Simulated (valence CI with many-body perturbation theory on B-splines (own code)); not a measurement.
# Og CXII: key properties

Computed by valence CI with perturbative core correlation (CI+MBPT): five valence electrons over a frozen Dirac-Fock core [He], a basis of 9 s, 9 p, 8 d, 6 f, 3 g, 1 h functions for each j, with the one-electron correlation potential Σ1 (screened to all orders), the two-electron term Σ2, the three-electron term Σ3, Breit, model QED; selected single and double excitations, second order for the rest, scaled by the run's own slope (own B-spline code, finite nucleus).

No measured spectrum was set against this ion. As an estimate, large intervals hold to a few tenths of a per cent, small ones and those within an open d or f shell to about a per cent. Among the levels kept, up to 2300 cm⁻¹ of a level comes from second order outside the variational space, and about a tenth of that is noise between levels of different J, which matters for small intervals. The start configuration was taken from a lighter ion of the sequence.

Levels are named by their leading jj configuration (3d3/2^4 stands for four electrons in 3d with j = 3/2), which in mixed levels can hold well under half, so a name can repeat and another be missing.

Rates and lifetimes use the calculated energies. Strong lines usually hold to 10 to 20 %, long lifetimes can be off by a factor of two.

Task: What is the ground level?

Result: (2s^2 2p1/2^2 2p3/2) J=3/2, composition 50 % 2s2 2p3 2P° + 28 % 2s2 2p3 2D° + 22 % 2s2 2p3 4S°, g = 1.240.

Task: What is the ionisation energy?

Result: 45453 eV.

Task: Among levels below 37270 eV, which E1 lines absorb most strongly from the ground level?

Result: to (2s^2 2p1/2^2 3d5/2) J=5/2 at 0.04754 nm, f = 0.517; to (2s 2p1/2^2 2p3/2^2) J=3/2 at 0.07804 nm, f = 0.338; to (2s 2p1/2^2 2p3/2 3p1/2) J=5/2 at 0.03415 nm, f = 0.138.

Task: Where does the other parity begin?

Result: At (2s 2p1/2^2 2p3/2^2) J=5/2, 15659 eV.

Task: How well does LS coupling describe the low levels?

Result: Among the lowest 20 levels the leading LS term, summed over configurations, holds 61 % on average. For single configurations the figures are 61 % in LS and 100 % in jj coupling. Terms mix most in the J = 3/2 level at 25105 eV, where the leading one holds 37 %.

Task: What are the static dipole polarisabilities of the lowest levels?

Result: (2s^2 2p1/2^2 2p3/2) J=3/2 3.29e-06 (tensor 2.7e-07) bohr³, of which the core gives 1.55e-08.

Run time: the calculation behind this took 29 s of wall time on one thread of Intel Xeon Platinum 8259CL (Skylake/Cascade Lake). The host was shared, so the time is rough.
